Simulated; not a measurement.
Ra XXIV, 65 electrons, occupied as [Kr] 4d10 4f14 5s2 5p3.

Calculated with a radial shooting solver on a logarithmic mesh with Libxc functionals: Dirac Kohn-Sham, PBE, spin-unpolarised, spherical densities, point nucleus; open shells are shared between the two j in proportion to 2j + 1.

Energy parts (eV):
| part | energy |
|---|---|
| total | -676024.26 |
| kinetic | 811928.44 |
| electron-nucleus | -1693995.98 |
| Hartree | 217482.48 |
| exchange-correlation | -11439.19 |

Orbitals (lengths in bohr, moments of r in powers of bohr; r(90%) holds 90 % of the orbital's charge):
orbital  occ.  eigenvalue (eV)  <1/r>       <r^4>  r(90%)  small-component weight
1s1/2       2        -104597.1  113.8   2.468e-07  0.0268                1.15e-01
2s1/2       2        -19663.67  28.50  0.00003423  0.0953                2.69e-02
2p1/2       2        -18951.75  28.40  0.00001985  0.0828                2.70e-02
2p3/2       4        -15873.51  21.65  0.00003504  0.0957                2.32e-02
3s1/2       2        -5289.008  10.41    0.001220   0.232                9.18e-03
3p1/2       2        -4967.120  10.31    0.001043   0.223                9.12e-03
3p3/2       4        -4264.940  8.534    0.001580   0.248                8.01e-03
3d3/2       4        -3749.564  8.438    0.001011   0.222                7.91e-03
3d5/2       6        -3603.774  8.064    0.001141   0.229                7.62e-03
4s1/2       2        -1700.345  4.470     0.02495   0.490                3.29e-03
4p1/2       2        -1557.166  4.360     0.02563   0.494                3.19e-03
4p3/2       4        -1376.137  3.752     0.03720   0.542                2.78e-03
4d3/2       4        -1146.066  3.575     0.03940   0.552                2.58e-03
4d5/2       6        -1112.055  3.446     0.04366   0.567                2.48e-03
4f5/2       6        -810.5114  3.181     0.04639   0.578                2.15e-03
4f7/2       8        -801.8117  3.133     0.04862   0.585                2.11e-03
5s1/2       2        -735.7160  2.101      0.3662   0.953                1.18e-03
5p1/2       1        -677.8119  2.017      0.4166   0.986                1.12e-03
5p3/2       2        -626.8875  1.816      0.5576    1.06                1.01e-03

The highest occupied level is 5p3/2 at -626.89 eV. The density falls to 0.001 e/bohr^3 at r = 1.60 bohr.

The run behind this needed 0.16 s (wall time) on one thread (processor not recorded).
